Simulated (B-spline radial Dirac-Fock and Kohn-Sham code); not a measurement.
## Neutral livermorium: differential elastic cross section for electrons at 1.31 keV

These are calculated numbers from a radial atomic solver; the model is relativistic (Dirac) partial waves in the static field of the Dirac-Fock atom with Furness-McCarthy exchange, without polarisation or absorption potentials.

The run's input, task.json:

```json
{"items": [{
  "Z": 116,
  "q": 0,
  "cfg": [[1, 0, 2], [2, 0, 2], [2, 1, 6], [3, 0, 2], [3, 1, 6], [3, 2, 10], [4, 0, 2], [4, 1, 6], [4, 2, 10], [4, 3, 14], [5, 0, 2], [5, 1, 6], [5, 2, 10], [5, 3, 14], [6, 0, 2], [6, 1, 6], [6, 2, 10], [7, 0, 2], [7, 1, 4]],
  "A": 293,
  "rrms": 6.1226,
  "do": "elastic",
  "energies": [[1310.0, 0]],
  "theta": [5, 10, 15, 20, 25, 30, 35, 40, 45, 50, 55, 60, 65, 70, 75, 80, 85, 90, 95, 100, 105, 110, 115, 120, 125, 130, 135, 140, 145, 150, 155, 160, 165, 170, 175]
}]}
```

Run with: `python xray2_run.py task.json out`

```
θ (°)  dσ/dΩ (a₀²/sr)  Sherman function
    5            97.7             0.000
   10            19.1             0.005
   15            5.72             0.016
   20            2.71             0.014
   25            1.52            -0.017
   30           0.870            -0.075
   35           0.522            -0.119
   40           0.384            -0.068
   45           0.361             0.064
   50           0.361             0.173
   55           0.322             0.241
   60           0.231             0.285
   65           0.121             0.290
   70          0.0438            -0.022
   75          0.0369            -0.781
   80           0.101            -0.396
   85           0.196            -0.169
   90           0.267            -0.055
   95           0.272             0.021
  100           0.206             0.093
  105           0.105             0.188
  110          0.0252             0.312
  115          0.0121            -0.977
  120          0.0749            -0.427
  125           0.179            -0.256
  130           0.265            -0.187
  135           0.280            -0.155
  140           0.211            -0.146
  145          0.0947            -0.169
  150         0.00926            -0.393
  155          0.0332             0.118
  160           0.207             0.032
  165           0.508             0.011
  170           0.851             0.004
  175            1.12             0.001
```

The total elastic cross section is 12.0 a₀², the first transport cross section 2.43 a₀² and the second, weighted with (3/2) sin²θ, 2.62 a₀². The mean deflection is ⟨1 − cos θ⟩ = 0.203, and 9.3 % of the collisions scatter beyond 90°.

On this grid of angles the cross section has minima near 75°, 115°, 150°, from interference among the few low partial waves with large phase shifts.
